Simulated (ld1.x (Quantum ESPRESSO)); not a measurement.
# How hard is this thulium TM potential?

thulium, norm-conserving Troullier–Martins (Kleinman–Bylander form), made with ld1.x (Quantum ESPRESSO) 7.5 (Wu–Cohen, scalar-relativistic). Core [Kr] 4d10, reference 4f12 5s2 5p6 5d0 6s0 6p0 (charge +3). Waves: 5s (bound): rc 1.35 bohr; 5p (bound): rc 2.30 bohr; 5d (bound, empty): rc 1.70 bohr; 4f (bound): rc 1.25 bohr. Local part: all-electron potential smoothed inside 1.75 bohr (lloc = -1). Core correction: none.

The pseudo-atom Hamiltonian at the reference potential is diagonalised in spherical Bessel functions j_l(qr) that vanish at 20 bohr, with q² up to the cutoff. All-electron valence levels (Ry): 5s -6.1692, 6s -1.7490, 5p -4.1382, 6p -1.3047, 5d -1.8373, 4f -2.6308.

How do the lowest levels (Ry) of each channel move with the cutoff, and are there ghosts?

```
cutoff (Ry)     s #1     s #2     s #3     p #1     p #2     d #1     d #2     f #1  Σ f·Δε (mRy)
          8  -5.2713  -1.5158  -0.7171  -3.8935  -1.2364  -1.6630  -0.7224  -0.6662       26837.5
         25  -6.0689  -1.7046  -0.7808  -4.1379  -1.3137  -1.8368  -0.7729  -0.6837       23565.7
         50  -6.1422  -1.7250  -0.7878  -4.1382  -1.3137  -1.8373  -0.7730  -0.6874       23372.9
        100  -6.1678  -1.7311  -0.7898  -4.1382  -1.3137  -1.8373  -0.7730  -0.7480       22595.3
        180  -6.1692  -1.7314  -0.7899  -4.1382  -1.3137  -1.8373  -0.7730  -2.4993        1576.2
        400  -6.1693  -1.7314  -0.7899  -4.1382  -1.3137  -1.8373  -0.7730  -2.6307           0.0
```

Result: no extra level below or beside the all-electron valence levels (s, p, d, f tested); 10 mRy is reached at 300 Ry and 1 mRy at over 300 Ry.

Its largest configuration-test error is -404 meV.

Run time: the run behind this took 2.3 s of wall time on one thread (processor not recorded).
